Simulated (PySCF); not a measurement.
C₇H₁₀N₂Si.
Bonds: C1–C2 (double), C2–C3, C3–N4 (aromatic), N4–N5 (aromatic), N5–C6 (aromatic), C6–C7 (aromatic), C7–C8, C7–C9 (aromatic), C9–Si10, C3–C9 (aromatic). Hydrogens: H11, H12 on C1; H13 on C2; H14 on C6; H15, H16, H17 on C8; H18, H19, H20 on Si10.

The same species was optimised twice, with GFN2-xTB and with PBE0-D3(BJ)/def2-SVP (PySCF), and the same property calculations (PySCF, gas phase) were run on both structures.

```json
{"coordinate": "C2–C3 (Å)", "GFN2-xTB": "1.459", "PBE0-D3(BJ)/def2-SVP": "1.472", "change": "+0.013"}
{"coordinate": "N4–N5 (Å)", "GFN2-xTB": "1.292", "PBE0-D3(BJ)/def2-SVP": "1.305", "change": "+0.013"}
{"coordinate": "N5–C6 (Å)", "GFN2-xTB": "1.317", "PBE0-D3(BJ)/def2-SVP": "1.327", "change": "+0.010"}
{"coordinate": "C1=C2 (Å)", "GFN2-xTB": "1.327", "PBE0-D3(BJ)/def2-SVP": "1.337", "change": "+0.010"}
{"coordinate": "C3–N4 (Å)", "GFN2-xTB": "1.330", "PBE0-D3(BJ)/def2-SVP": "1.340", "change": "+0.010"}
{"coordinate": "C7–C9 (Å)", "GFN2-xTB": "1.393", "PBE0-D3(BJ)/def2-SVP": "1.402", "change": "+0.009"}
{"coordinate": "C7–C8 (Å)", "GFN2-xTB": "1.495", "PBE0-D3(BJ)/def2-SVP": "1.499", "change": "+0.004"}
{"coordinate": "C9–Si10 (Å)", "GFN2-xTB": "1.897", "PBE0-D3(BJ)/def2-SVP": "1.894", "change": "-0.003"}
{"coordinate": "C6–C7 (Å)", "GFN2-xTB": "1.398", "PBE0-D3(BJ)/def2-SVP": "1.401", "change": "+0.003"}
{"coordinate": "C3–C9 (Å)", "GFN2-xTB": "1.414", "PBE0-D3(BJ)/def2-SVP": "1.416", "change": "+0.002"}
{"coordinate": "C1–C2–C3 (°)", "GFN2-xTB": "123.0", "PBE0-D3(BJ)/def2-SVP": "124.1", "change": "+1.1"}
{"coordinate": "C8–C7–C9 (°)", "GFN2-xTB": "123.4", "PBE0-D3(BJ)/def2-SVP": "124.3", "change": "+0.9"}
{"coordinate": "C6–C7–C9 (°)", "GFN2-xTB": "117.2", "PBE0-D3(BJ)/def2-SVP": "116.3", "change": "-0.9"}
{"coordinate": "N5–C6–C7 (°)", "GFN2-xTB": "123.5", "PBE0-D3(BJ)/def2-SVP": "124.2", "change": "+0.7"}
{"coordinate": "C3–N4–N5 (°)", "GFN2-xTB": "121.3", "PBE0-D3(BJ)/def2-SVP": "120.6", "change": "-0.7"}
{"coordinate": "C3–C9–Si10 (°)", "GFN2-xTB": "121.1", "PBE0-D3(BJ)/def2-SVP": "120.5", "change": "-0.6"}
{"coordinate": "C3–C9–C7 (°)", "GFN2-xTB": "115.5", "PBE0-D3(BJ)/def2-SVP": "116.1", "change": "+0.6"}
{"coordinate": "C2–C3–C9 (°)", "GFN2-xTB": "121.9", "PBE0-D3(BJ)/def2-SVP": "121.6", "change": "-0.3"}
{"coordinate": "C1–C2–C3–N4 (°)", "GFN2-xTB": "0", "PBE0-D3(BJ)/def2-SVP": "-1", "change": "-1"}
```

Rotational constants: A = 1468, B = 1134, C = 647.2 MHz (GFN2-xTB) against A = 1458, B = 1119, C = 640.5 MHz (PBE0-D3(BJ)/def2-SVP). Atoms that the bonding makes alike are paired by their places after alignment.

On the GFN2-xTB structure: HOMO (eV) -6.48 [PBE0/pcSseg-1]; LUMO (eV) -1.62 [PBE0/pcSseg-1]; dipole (D) 3.77 [PBE0/pcSseg-1]; GIAO shielding of C1 (ppm) 54.6 [PBE0/pcSseg-1]; GIAO shielding of C2 (ppm) 47.1 [PBE0/pcSseg-1]; GIAO shielding of C3 (ppm) 25.4 [PBE0/pcSseg-1]; GIAO shielding of N4 (ppm) -172.7 [PBE0/pcSseg-1]; GIAO shielding of N5 (ppm) -200.1 [PBE0/pcSseg-1]; GIAO shielding of C6 (ppm) 32.8 [PBE0/pcSseg-1]; GIAO shielding of C7 (ppm) 40.1 [PBE0/pcSseg-1]; GIAO shielding of C8 (ppm) 162.3 [PBE0/pcSseg-1].

Task: What do these properties become on the PBE0-D3(BJ)/def2-SVP structure?

Result: 
```tsv
property	level	on GFN2-xTB	on PBE0-D3(BJ)/def2-SVP	change
HOMO (eV)	PBE0/pcSseg-1	-6.48	-6.63	-0.15
LUMO (eV)	PBE0/pcSseg-1	-1.62	-1.71	-0.09
dipole (D)	PBE0/pcSseg-1	3.77	3.69	-0.08
energy, GFN2-xTB geometry as zero (kcal/mol)	PBE0/pcSseg-1	0.0	-1.3	-1.3
GIAO shielding of C1 (ppm)	PBE0/pcSseg-1	54.6	51.7	-2.9
GIAO shielding of C2 (ppm)	PBE0/pcSseg-1	47.1	44.1	-3.0
GIAO shielding of C3 (ppm)	PBE0/pcSseg-1	25.4	22.7	-2.7
GIAO shielding of N4 (ppm)	PBE0/pcSseg-1	-172.7	-180.5	-7.8
GIAO shielding of N5 (ppm)	PBE0/pcSseg-1	-200.1	-208.1	-8.0
GIAO shielding of C6 (ppm)	PBE0/pcSseg-1	32.8	29.7	-3.1
GIAO shielding of C7 (ppm)	PBE0/pcSseg-1	40.1	39.0	-1.1
GIAO shielding of C8 (ppm)	PBE0/pcSseg-1	162.3	161.0	-1.3
```

The heavy atoms differ by 0.021 Å rms after alignment. Among bonds between heavy atoms C2–C3 and N4–N5 change most and about equally (+0.013 Å). Changes are differences of the printed values. Neither structure is proved a minimum here.

Shape of the structure used: `[CH2:1]=[CH:2][c:3]1[n:4][n:5][cH:6][c:7]([CH3:8])[c:9]1[SiH3:10]`: C1–C2–C3–N4 -1°.

Wall times with 20 atoms in the input: PBE0/pcSseg-1 NMR shielding (2 runs), 42 to 46 s each; PBE0-D3(BJ)/def2-SVP geometry optimisation, 3.1 min. They ran on one thread of Arm Neoverse V2 (where recorded). Each time covers all that its run computed. Some hosts were shared with other jobs, which can slow a run.
